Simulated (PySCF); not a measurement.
Geometry:
```json
{"atom": "Ti1", "x (Å)": "-0.044", "y (Å)": "0.147", "z (Å)": "-1.617"}
{"atom": "C2", "x (Å)": "-1.566", "y (Å)": "-2.227", "z (Å)": "0.194"}
{"atom": "C3", "x (Å)": "-0.716", "y (Å)": "-1.007", "z (Å)": "0.314"}
{"atom": "C4", "x (Å)": "0.712", "y (Å)": "-1.015", "z (Å)": "0.267"}
{"atom": "C5", "x (Å)": "1.538", "y (Å)": "-2.244", "z (Å)": "0.082"}
{"atom": "C6", "x (Å)": "1.167", "y (Å)": "0.327", "z (Å)": "0.386"}
{"atom": "C7", "x (Å)": "2.579", "y (Å)": "0.806", "z (Å)": "0.373"}
{"atom": "C8", "x (Å)": "0.019", "y (Å)": "1.167", "z (Å)": "0.470"}
{"atom": "C9", "x (Å)": "0.017", "y (Å)": "2.657", "z (Å)": "0.548"}
{"atom": "C10", "x (Å)": "-1.144", "y (Å)": "0.341", "z (Å)": "0.449"}
{"atom": "C11", "x (Å)": "-2.544", "y (Å)": "0.847", "z (Å)": "0.507"}
{"atom": "H12", "x (Å)": "-1.396", "y (Å)": "-2.906", "z (Å)": "1.045"}
{"atom": "H13", "x (Å)": "-1.327", "y (Å)": "-2.776", "z (Å)": "-0.729"}
{"atom": "H14", "x (Å)": "-2.634", "y (Å)": "-1.977", "z (Å)": "0.171"}
{"atom": "H15", "x (Å)": "2.597", "y (Å)": "-2.003", "z (Å)": "-0.082"}
{"atom": "H16", "x (Å)": "1.186", "y (Å)": "-2.823", "z (Å)": "-0.785"}
{"atom": "H17", "x (Å)": "1.476", "y (Å)": "-2.897", "z (Å)": "0.967"}
{"atom": "H18", "x (Å)": "2.747", "y (Å)": "1.503", "z (Å)": "-0.461"}
{"atom": "H19", "x (Å)": "2.824", "y (Å)": "1.323", "z (Å)": "1.313"}
{"atom": "H20", "x (Å)": "3.284", "y (Å)": "-0.027", "z (Å)": "0.253"}
{"atom": "H21", "x (Å)": "0.975", "y (Å)": "3.078", "z (Å)": "0.213"}
{"atom": "H22", "x (Å)": "-0.154", "y (Å)": "2.998", "z (Å)": "1.583"}
{"atom": "H23", "x (Å)": "-0.779", "y (Å)": "3.088", "z (Å)": "-0.077"}
{"atom": "H24", "x (Å)": "-2.718", "y (Å)": "1.595", "z (Å)": "-0.281"}
{"atom": "H25", "x (Å)": "-2.749", "y (Å)": "1.320", "z (Å)": "1.481"}
{"atom": "H26", "x (Å)": "-3.274", "y (Å)": "0.039", "z (Å)": "0.365"}
{"atom": "F27", "x (Å)": "1.419", "y (Å)": "0.863", "z (Å)": "-2.303"}
{"atom": "F28", "x (Å)": "-1.369", "y (Å)": "1.174", "z (Å)": "-2.182"}
{"atom": "F29", "x (Å)": "-0.245", "y (Å)": "-1.412", "z (Å)": "-2.435"}
```

Geometry: PBE0-D3(BJ)/def2-SVP; GIAO shifts from PySCF 2.14.0 with density-fitted response routines, gas phase, non-relativistic, averaged over equivalent atoms.

At B3LYP/pcSseg-1 (pcSseg-2 on Ti) (369 basis functions, 5.3 min wall time (11 min CPU) on 2 threads of an Intel Xeon, shared host):
```csv
atoms,δ (ppm)
Ti1,-992.1
C3/C4/C6/C8/C10,133.9
C2/C5/C7/C9/C11,12.4
H12/H13/H14/H15/H16/H17/H18/H19/H20/H21/H22/H23/H24/H25/H26,2.13
F27/F28/F29,229.1
```

References, each an isolated molecule treated in the same way: ⁴⁹Ti (-1001.30 ppm) against TiCl4; TMS for ¹³C (179.24 ppm) and ¹H (31.38 ppm); ¹⁹F (171.94 ppm) vs CFCl3.

Estimate the result of repeating the calculation with PBE0/pcSseg-1 (pcSseg-2 on Ti).

Results:


```tsv
atoms	δ at PBE0/pcSseg-1 (pcSseg-2 on Ti)	change
Ti1	-1000.3	-8.2
C3/C4/C6/C8/C10	131.7	-2.2
C2/C5/C7/C9/C11	12.2	-0.2
H12/H13/H14/H15/H16/H17/H18/H19/H20/H21/H22/H23/H24/H25/H26	2.14	+0.01
F27/F28/F29	222.7	-6.4
```

Chemical shifts δ = σref − σ; ⁴⁹Ti (-940.31 ppm) vs TiCl4; ¹³C (184.41 ppm), ¹H (31.27 ppm) against TMS; ¹⁹F (177.25 ppm) against CFCl3, all at this level.

The largest change is at Ti1 (Ti bonded to 5 C, 3 F). Cost: 369 basis functions, 7.3 min wall time (15 min CPU) on 2 threads of an Intel Xeon, shared host.

Unscaled 19F shifts against computed CFCl3 carry errors that often reach 10 to 50 ppm.
